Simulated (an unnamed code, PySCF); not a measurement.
Donor–acceptor adduct: BFH2 (SMILES BF) (first 4 atoms) with H2O (SMILES O); geometry from B3LYP-D3(BJ)/def2-TZVP, rigid monomers moved along the line of their centres of mass till B1···O5 is 2.03 Å.
(charge 0, multiplicity 1):
```xyz
7

B     -0.321     0.543     1.322
F     -0.586    -0.692     0.776
H      0.714     1.048     0.981
H     -1.281     1.233     1.531
O      0.173     0.137     3.252
H      0.918    -0.481     3.226
H     -0.575    -0.341     3.638
```

Monomers are frozen at their geometry in the pair; levels with a basis set take the counterpoise correction. Rows marked so take none.

Correlated levels freeze the cores. CBS: X⁻³ extrapolation of the correlation energy, Hartree–Fock from the larger set. Rows in 6-31G* carry no dispersion term and start afresh at each structure (6-31G* with six Cartesian d functions). MP2/6-31G* freezes PySCF's default core.

Run with the unnamed code; PySCF for 6-31G* rows.

What interaction energy does CCSD(T)/CBS(aug-cc-pVDZ, aug-cc-pVTZ) give?

-14.4 kcal/mol

What is the computed interaction energy (r2SCAN/def2-TZVPPD)?

-16.3 kcal/mol

What interaction energy does MP2/6-31G* (no counterpoise) give?

-18.5 kcal/mol
